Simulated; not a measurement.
**Redistribution: C2H4FI + C3H7I → C2H3FI2 + C3H8**

Species: C2H4FI (1-fluoro-2-iodoethane) `FCCI`, singlet; C3H7I (2-iodopropane) `CC(C)I`, singlet; C2H3FI2 `FC(I)CI`, singlet; C3H8 (propane) `CCC`, singlet. The partners trade H for I; both sit on C, so the bond types are kept.

Shapes, held fixed at every level: PBE0-D4/def2-TZVP. Flexible molecules stand in one conformer, not always the lowest. Programs: an electronic-structure code. The zero-point and thermal change to 298 K, harmonic and unscaled (PBE0-D4/def2-TZVP), is -1.5 kJ/mol.

| level | kind | ΔH(298 K) (kJ/mol) | less CCSD(T)/def2-TZVPP |
| --- | --- | --- | --- |
| HF/def2-TZVPP | Hartree–Fock | +20.2 | +4.9 |
| SPW92/def2-TZVPP | LDA | +3.8 | -11.5 |
| B3LYP-D4/def2-TZVPP | global hybrid | +7.9 | -7.4 |
| BHLYP-D4/def2-TZVPP | global hybrid | +13.4 | -1.9 |
| MP2/def2-SVP | perturbation theory | +12.9 | -2.4 |
| CCSD/def2-SVP | coupled cluster or CI | +13.8 | -1.5 |
| CCSD/def2-TZVPP | coupled cluster or CI | +16.5 | +1.2 |
| CCSD(T)/def2-TZVPP | coupled cluster or CI | +15.3 | 0.0 |

The highest level, CCSD(T)/def2-TZVPP, gives ΔH(298 K) = +15.3 kJ/mol; the levels span +3.8 to +20.2. The column of differences is taken from that level and isn't an error. No measured value is set beside it here. For atoms past krypton def2 sets carry core potentials with scalar relativity. Outer-core shells of I are correlated, in sets that cover them unevenly.

Cost: 24 timed runs behind this (inputs of 8 to 11 atoms) needed 1 s to 6.3 min of wall time each (median 5.2 s), on 2 to 4 threads of Arm Neoverse V2 (where recorded). Among them: BHLYP-D4/def2-TZVPP single point (4 runs), 2.6 to 4.9 s each; CCSD(T)/def2-TZVPP single point (4 runs), 55 s to 6.3 min each. This isn't a like-for-like benchmark. Some hosts were shared, so the times are rough. The program was a development build.
